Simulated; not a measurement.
Results of a calculation; reference values are marked as such.
A nucleus of charge 91.7 with 90 electrons, configuration [Rn] 5f2 7s2.

Level of theory: Dirac Kohn-Sham, BLYP, spin-unpolarised, spherical densities, point nucleus; open shells fill j = l - 1/2 first (a radial shooting solver on a logarithmic mesh with Libxc functionals).

Energy parts (Ry):
| part | energy |
|---|---|
| total | -55695.5288 |
| kinetic | 68239.2022 |
| electron-nucleus | -143655.8426 |
| Hartree | 20674.1787 |
| exchange-correlation | -953.0671 |

Orbitals (lengths in bohr, moments of r in powers of bohr; r(90%) holds 90 % of the orbital's charge):
orbital  occ.  eigenvalue (Ry)      <r^2>  r(90%)  small-component weight
1s1/2       2        -8448.080  0.0002637  0.0254                1.27e-01
2s1/2       2        -1576.703   0.003890  0.0898                2.98e-02
2p1/2       2        -1519.876   0.002684  0.0779                2.99e-02
2p3/2       4        -1242.857   0.003850  0.0914                2.53e-02
3s1/2       2        -398.4069    0.02517   0.218                1.02e-02
3p1/2       2        -372.6673    0.02263   0.210                1.02e-02
3p3/2       4        -308.8941    0.02876   0.236                8.82e-03
3d3/2       4        -268.2410    0.02159   0.211                8.72e-03
3d5/2       6        -255.2880    0.02323   0.218                8.38e-03
4s1/2       2        -102.1547     0.1169   0.461                3.70e-03
4p1/2       2        -90.58858     0.1167   0.464                3.60e-03
4p3/2       4        -73.98885     0.1444   0.515                3.08e-03
4d3/2       4        -55.59965     0.1441   0.524                2.87e-03
4d5/2       6        -52.54639     0.1529   0.539                2.74e-03
4f5/2       6        -28.38789     0.1472   0.550                2.40e-03
4f7/2       8        -27.59501     0.1516   0.558                2.35e-03
5s1/2       2        -23.55918     0.5045   0.948                1.19e-03
5p1/2       2        -19.08738     0.5494   0.996                1.09e-03
5p3/2       4        -15.17239     0.6802    1.11                9.13e-04
5d3/2       4         -8.64200     0.8663    1.27                7.22e-04
5d5/2       6         -8.06143     0.9226    1.31                6.84e-04
5f5/2       2         -1.36641      2.367    2.23                3.09e-04
5f7/2       0         -1.30217      2.489    2.29                2.96e-04
6s1/2       2         -4.57274      2.407    2.08                2.95e-04
6p1/2       2         -3.25990      2.989    2.34                2.38e-04
6p3/2       4         -2.58434      3.839    2.66                1.87e-04
7s1/2       2         -1.08325      13.30    4.90                5.67e-05

The highest occupied level is 7s1/2 at -14.738 eV. The configuration is held as typed, so some empty levels lie below it. The density falls to 0.001 e/bohr^3 at r = 4.80 bohr. Summed over all electrons, <r^2> = 76.41 bohr^2, which gives a Langevin (diamagnetic) susceptibility term of -60.5 x 10^-6 cm^3/mol.

Time and hardware: the run behind this took 0.2 s on one thread (processor not recorded).
